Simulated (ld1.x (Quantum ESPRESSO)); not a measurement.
## Transferability test, TM potential for Am (Z = 95)

ld1.x (Quantum ESPRESSO) 7.5 input, shortened:

```
&input
   title='Am', zed=95., rel=2, dft='BP', iswitch=3,
   config='[Rn] 5f6 6d1 7s2 7p0', rel_dist='average'
 /
 &inputp
   pseudotype=2, tm=.true., lloc=0,
   nlcc=.true., new_core_ps=.true., rcore=1.05
 /
3
6P  2  1   6.00   0.00  1.50  1.50  0.0
6D  3  2   1.00   0.00  2.60  2.60  0.0
6S  1  0   2.00   0.00  1.90  1.90  0.0
 &test
   configts(1)='6s2 6p6 6d1 7s2 7p0'
 /
```

Open shells are filled in proportion to 2j + 1 (rel_dist='average').

Occupied shells without a wave of their own: 7s. They enter only through the test configuration that unscreens the potential, and ld1.x also counts them in the model core charge.

Energies are relative to the spin-unpolarised reference configuration 6s2 6p6 6d1 7s2 7p0; without spin polarisation the order of configurations can differ from experiment. Not all tests gave a result: 3 of 7 tests not solved or not reliable. Left out of the table: 6s2 6p6 6d1 7s0 7p2 (an occupied level unbound or not found, printed error -28.5 eV); 6s2 6p6 6d1 7s0 7p1 (pseudo-atom not self-consistent, printed error -6.7 eV); 6s2 6p6 6d0 7s2 7p1 (pseudo-atom not self-consistent, printed error -33.3 eV).

ld1.x takes every shell without a wave as core, so the model core holds the 7s electrons as well and exchange and correlation see them twice. This cancels in the reference configuration, but the file is broken for other ones, and its errors say nothing about a proper core correction.

```tsv
valence configuration	charge	ΔE all-electron (eV)	error AE − PS (meV)
6s2 6p6 6d1 7s1 7p0	+1	7.223	-824
6s2 6p6 6d1 7s0 7p0	+2	20.023	-2398
6s2 6p6 6d0 7s0 7p0	+3	38.680	-3743
6s2 6p6 6d0 7s2 7p0	+1	5.441	-120
```

These tests converged, but a pseudo level misses the all-electron one widely, so the file describes the atom poorly there or has found another state: 6s2 6p6 6d1 7s1 7p0: empty 7p by 3.7 eV; 6s2 6p6 6d1 7s0 7p0: empty 7s by 8.0 eV; 6s2 6p6 6d0 7s0 7p0: empty 7s by 9.8 eV; 6s2 6p6 6d0 7s2 7p0: empty 7p by 4.0 eV.

The potential misses its own reference levels by up to 0.5 eV.

Cost: the run behind this took 8.1 s (wall time) on one thread (processor not recorded).
